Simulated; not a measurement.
Reactions of H3PSe (`P[SeH]`).

Isolated molecules relaxed with PBE0-D4/def2-TZVP; ΔE leaves out vibrations. CCSD(T)/CBS adds triple-zeta CCSD(T) − MP2 to the extrapolated MP2 energy (def2 sets, frozen cores). This one scheme is used for every species. For Ga, Se outer-core shells are correlated without core-valence functions, which leaves a few kJ/mol of doubt a bond. Scalar relativity is left out up to krypton. One conformer a species, not always the lowest.

(1) Order these by ΔE at CCSD(T)/CBS, lowest first. (An estimate is asked.)
A. `P[SeH]` + `N[SiH3]` → `[SiH3]NP` + H₂Se
B. `P[SeH]` + `C#CO[SiH2]F` → `F[SiH2]OP` + `C#C[SeH]`
C. `P[SeH]` + `NCS` → `NCSP` + H₂Se
D. `P[SeH]` + `CCC=O` → `C[Se]P` + `CC=O`
E. `P[SeH]` + `O=C([SiH3])S` → `O=C(S)[SeH]` + `[SiH3]P`
F. `P[SeH]` + `C[Si](C)([SiH3])Cl` → `C[Si](C)(P)Cl` + `[SiH3][SeH]`
G. `P[SeH]` + `O=C=N[Si](F)(F)F` → `F[Si](F)(F)[SeH]` + `O=C=NP`
H. `P[SeH]` + `[SiH3][SiH2][GaH2]` → `P[SiH2][GaH2]` + `[SiH3][SeH]`

Largest T1 diagnostic: 0.017, for `O=C([SiH3])S`.

## Answers

(1) F (-0.73 eV), H (-0.57 eV), B (-0.34 eV), C (-0.10 eV), D (-0.01 eV), E (+0.08 eV), A (+0.34 eV), G (+0.75 eV).

Wall times of runs on species here: PBE0-D4/def2-TZVP vibrational analysis (22 runs), 4.5 s to 4.3 min each. They ran on 2 to 4 threads of various AMD EPYC, Arm Neoverse and Intel Xeon processors (where recorded). Some shared hosts; development build.
